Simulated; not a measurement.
Reactions of CH8BGaSn, SMILES `C[BH][SnH2][GaH2]`.

Program: an electronic-structure code. Geometries: PBE0-D4/def2-TZVP. ΔE: electronic, gas phase. CBS: MP2 limit from def2 TZ/QZ plus the TZ coupled-cluster correction, frozen cores. This one scheme is used for every species. DFT in def2-TZVPP. Elements past krypton have def2 core potentials. For Ga, Sn outer-core shells are correlated without core-valence functions, which leaves a few kJ/mol of doubt a bond. Scalar relativity is left out up to krypton. One conformer a species, not always the lowest. Close contacts that the SMILES don't draw, and that count in the energies: Cl···B 2.39 Å in `CBC(F)Cl`; H···Al 1.95 Å in `CB[NH][AlH2]`.

| reaction | r2SCAN-D4 (kJ/mol) | HF/CBS(def2) (kJ/mol) |
| --- | --- | --- |
| `C[BH][SnH2][GaH2]` + `C1[SiH2][SiH2]1` → `CB[SiH]1C[SiH2]1` + `[GaH2][SnH3]` | -46 | 19 |
| `C[BH][SnH2][GaH2]` + `FCCl` → `CBC(F)Cl` + `[GaH2][SnH3]` | -22 | -12 |
| `C[BH][SnH2][GaH2]` + `[SiH3]S` → `CBS[SiH3]` + `[GaH2][SnH3]` | -99 | -98 |
| `C[BH][SnH2][GaH2]` + `BNC` → `BN(C)BC` + `[GaH2][SnH3]` | -94 | -110 |
| `C[BH][SnH2][GaH2]` + `CB(C)[SiH3]` → `CBB(C)[SiH3]` + `[CH3][SnH2][GaH2]` | 22 | 27 |
| `C[BH][SnH2][GaH2]` + CH₃OH → `CBO` + `[CH3][SnH2][GaH2]` | -228 | -229 |
| `C[BH][SnH2][GaH2]` + `CBF` → `CBBF` + `[CH3][SnH2][GaH2]` | 63 | 52 |
| `C[BH][SnH2][GaH2]` + `C[NH][AlH2]` → `CB[NH][AlH2]` + `[CH3][SnH2][GaH2]` | -190 | -174 |
| `C[BH][SnH2][GaH2]` + `C[SiH3]` → `CB[SiH2]C` + `[GaH2][SnH3]` | 20 | 18 |
| `C[BH][SnH2][GaH2]` + `[GaH3]` → `[GaH2][SnH3]` + `C[BH][GaH2]` | 11 | 11 |

(1) Give the CCSD(T)/CBS values in the same order. (Estimate.)

Largest T1 diagnostic: 0.014, for `C[BH][SnH2][GaH2]`.

## Answers

(1) The program gave: -33, -10, -92, -94, 26, -229, 58, -188, 27, 14 kJ/mol.

Wall times of runs on species here (4 to 15 atoms): PBE0-D4/def2-TZVPP single point (23 runs), 0.6 to 12 s each on 2 to 4 threads, plus one NVIDIA H100 GPU for one of the runs; PBE0-D4/def2-TZVP vibrational analysis (18 runs), 9.5 s to 4.2 min each on 2 to 4 threads, plus one NVIDIA H100 GPU for one of the runs. They ran on various AMD EPYC and Arm Neoverse processors (where recorded). Some hosts and some GPUs were shared with other jobs. The program was a development build.
